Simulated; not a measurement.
Results of a calculation; reference values are marked as such.
Es88+, 11 electrons, occupied as [Ne] 3s1.

Code: a radial shooting solver on a logarithmic mesh with Libxc functionals. Model: Dirac Kohn-Sham, exchange-only PBE, spin-unpolarised, spherical densities, finite nucleus; Fermi nuclear charge, rms radius 5.85 fm (estimated from 0.836 A^(1/3) + 0.57 fm).

Energy parts (Ry):
part                    energy
total              -44354.2468
kinetic             60958.8767
electron-nucleus  -107509.0915
Hartree              2628.6676
exchange             -432.6996

Orbitals (lengths in bohr, moments of r in powers of bohr; <r^-3> diverges for s and p1/2; r(max) is where P^2 peaks):
orbital  occ.  eigenvalue (Ry)    r(max)  <r^-3>  <1/r>      <r>
1s1/2       2        -10891.80  0.007063       -  140.7  0.01219
2s1/2       2        -2622.621   0.04296       -  36.69  0.04969
2p1/2       2        -2571.401   0.02987       -  36.68  0.03968
2p3/2       4        -2151.196   0.03957   47970  25.20  0.05052
3s1/2       1        -1073.734    0.1169       -  14.37   0.1221

The highest occupied level is 3s1/2 at -14608.9 eV. The density falls to 0.001 e/bohr^3 at r = 0.36 bohr.

Time and hardware: the run behind this took 0.04 s (wall time) on one thread (processor not recorded).
